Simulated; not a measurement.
Reactions of C2H4BFO2 (`BC(O)=C(O)F`).

Computed with an electronic-structure code on PBE0-D4/def2-TZVP structures; ΔE is electronic, products minus reactants. CBS: MP2 limit from def2 TZ/QZ plus the TZ coupled-cluster correction, frozen cores. Double bonds are as drawn, so ΔE can hold a change between cis and trans. Functionals use def2-TZVPP. For Ga, Ge, Se outer-core shells are correlated without core-valence functions, which leaves a few kJ/mol of doubt a bond. Scalar relativity is left out up to krypton. One conformer a species, not always the lowest.

| reaction | r2SCAN-D4 (kJ/mol) | HF/CBS(def2) (kJ/mol) | ωB97X-V (kJ/mol) | MP2/CBS(def2) (kJ/mol) | CCSD(T)/CBS(def2) (kJ/mol) |
| --- | --- | --- | --- | --- | --- |
| `B/C(O)=C(\O)F` + `CB[SiH2]S` → `BS[SiH2]BC` + `O/C=C(\O)F` | -23 | -37 | -33 | -39 | -39 |
| `B/C(O)=C(\O)F` + `O[SiH2]S` → `BO[SiH2]S` + `O/C=C(\O)F` | -59 | -102 | -77 | -75 | -78 |
| `B/C(O)=C(\O)F` + `CSC=N` → `BN=CSC` + `O/C=C(\O)F` | -56 | -63 | -59 | -61 | -61 |
| `B/C(O)=C(\O)F` + `F[SiH2][SeH]` → `B[Se][SiH2]F` + `O/C=C(\O)F` | -12 | -33 | -24 | -33 | -32 |
| `B/C(O)=C(\O)F` + `O[SiH2][GeH3]` → `BO[SiH2][GeH3]` + `O/C=C(\O)F` | -67 | -105 | -84 | -82 | -85 |
| `B/C(O)=C(\O)F` + `[NH2][GaH2]` → `B[NH][GaH2]` + `O/C=C(\O)F` | -58 | -94 | -76 | -76 | -77 |

Largest T1 diagnostic: 0.015, for `BN=CSC`.

Wall times of runs on species here (6 to 13 atoms): PBE0-D4/def2-TZVPP single point (14 runs), 0.45 to 7 s each; PBE0-D4/def2-TZVP vibrational analysis (9 runs), 11 s to 3.3 min each. They ran on 2 to 4 threads of various AMD EPYC, Arm Neoverse and Intel Xeon processors (where recorded). Some hosts were shared, so the times are rough. The program was a development build.
